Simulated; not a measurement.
Reaction (substitution at a C–C bond): `C=C(C)CBr` + H–F → `FCBr` + propene

Isolated molecules relaxed with PBE0-D4/def2-TZVP; ΔE leaves out vibrations. CCSD(T)/CBS is the MP2 limit (def2-TZVPP, def2-QZVPP) plus CCSD(T) − MP2 in def2-TZVPP, frozen cores. This one scheme is used for every species. DFT in def2-TZVPP. B3LYP here is the variant with VWN-RPA as its local correlation; programs differ in this. HSE06 is defined as in plane-wave codes. For Br outer-core shells are correlated without core-valence functions, which leaves a few kJ/mol of doubt a bond. Scalar relativity is left out up to krypton. One conformer a species, not always the lowest.

```csv
level,ΔE (kJ/mol),difference from CCSD(T)/CBS
LDA (SPW92),66.4,-10.1
PBE-D4,60.7,-15.8
revPBE-D4,65.2,-11.3
BLYP-D4,55.7,-20.8
r2SCAN-D4,59.3,-17.2
B97M-V,58.1,-18.4
PBE0-D4,66.0,-10.5
r2SCANh-D4,61.5,-15.0
r2SCAN0-D4,64.6,-11.9
HSE06-D4,65.8,-10.7
BHLYP-D4,61.3,-15.2
CAM-B3LYP-D4,56.3,-20.2
ωB97X-V,58.0,-18.5
ωB97M-V,61.5,-15.0
B2PLYP,59.2,-17.3
PBE,52.4,-24.1
revPBE,46.1,-30.4
r2SCAN,56.9,-19.6
PBE0,58.6,-17.9
B3LYP,46.0,-30.5
r2SCANh,59.0,-17.5
r2SCAN0,61.7,-14.8
HSE06,58.7,-17.8
BHLYP,50.5,-26.0
LC-ωPBE,57.4,-19.1
RPA@PBE/def2-TZVPP,64.9,-11.6
HF/def2-SVP,40.0,-36.5
MP2/def2-SVP,73.6,-2.9
CCSD/def2-SVP,59.1,-17.4
CCSD(T)/def2-SVP,61.5,-15.0
HF/def2-TZVPP,43.2,-33.3
MP2/def2-TZVPP,86.1,9.6
SCS-MP2/def2-TZVPP,73.9,-2.6
CCSD(T)/def2-TZVPP,72.1,-4.4
HF/def2-QZVPP,43.1,-33.4
MP2/def2-QZVPP,88.6,12.1
SCS-MP2/def2-QZVPP,76.5,0.0
HF/CBS(def2),43.1,-33.4
MP2/CBS(def2),90.5,14.0
CCSD/CBS(def2),73.1,-3.4
CCSD(T)/CBS,76.5,0
```

Largest T1 diagnostic among the species: 0.010.

The D4 term adds +13.3 kJ/mol with B3LYP and +7.4 kJ/mol with PBE0; it sums over pairs of atoms, weighted by their polarisabilities, and B3LYP, whose exchange is more repulsive, gets the larger term. At CCSD(T), def2-SVP lies −15.0 kJ/mol from the extrapolated value and def2-TZVPP −4.4 kJ/mol. In def2-TZVPP, CCSD(T) changes the Hartree–Fock value by +28.9 kJ/mol (the triples alone add +3.4 kJ/mol) and MP2 changes it by +42.8 kJ/mol.

CCSD(T)/CBS has its own doubt, a few kJ/mol and more with outer-core shells, so smaller differences from it don't rank the levels.

Wall times of runs on species here (2 to 12 atoms): revPBE-D4/def2-TZVPP single point (4 runs), 0.15 to 2.2 s each; PBE-D4/def2-TZVPP single point (4 runs), 0.2 to 2.8 s each; CAM-B3LYP-D4/def2-TZVPP single point (4 runs), 0.2 to 4.1 s each; r2SCAN0-D4/def2-TZVPP single point (4 runs), 0.45 to 5.5 s each; wB97M-V/def2-TZVPP single point (4 runs), 0.55 to 13 s each; PBE0-D4/def2-TZVP vibrational analysis (4 runs), 1.2 s to 3 min each. They ran on 2 to 4 threads of Arm Neoverse V2 (where recorded). Some hosts were shared, and the program was a development build.
